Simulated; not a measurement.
The numbers below are computed, except where a source is named.
Fr I, configuration [Rn] 6d1 (not the ground configuration). Code: a radial shooting solver on a logarithmic mesh with Libxc functionals. Model: scalar-relativistic Kohn-Sham, BLYP, spin-polarised, spherical densities, point nucleus; open shells are filled with parallel spins first (spin-orbit coupling, left out, can overturn this in heavy ions).

Local quantities along the radius. ELF = 1/(1 + alpha^2) is the electron localisation function; alpha = (tau - tau_W)/tau_unif compares the Pauli kinetic energy density with that of the uniform gas (summed over spins). tau is taken from the large components.

```
   r/bohr * ELF (the largest magnitude, 0.999, reaches the edge; | marks zero)
 0.001609 |                                                      *
 0.002251 |                                                      *
 0.003176 |                                                      *
 0.004444 |                                                      *
 0.006268 |                                                     *
 0.008772 |                                                   *
  0.01237 |                                         *
  0.01731 |                      *
  0.02442 |                   *
  0.03418 |                                  *
  0.04821 |                                       *
  0.06746 |                        *
  0.09516 |                      *
   0.1332 |                                      *
   0.1878 |                      *
   0.2628 |                        *
   0.3708 |                                      *
   0.5188 |                   *
   0.7318 |                             *
    1.024 |                               *
    1.445 |                   *
    2.021 |                                    *
    2.851 |                                  *
     3.99 |     *
    5.628 | *
    7.876 | *
    11.11 |*
    15.55 *
    21.93 *
```

On this mesh the ELF has minima near r = 0.020, 0.080, 0.22, 0.61, 1.4 bohr, which separate the shells, and maxima near 0.048 (0.73), 0.13 (0.71), 0.37 (0.71), 0.87 (0.66), 2.4 (0.73).

Run time: the run behind this took 0.44 s on one thread of Intel Xeon Platinum 8488C. The host was shared with other jobs, which can slow a run.
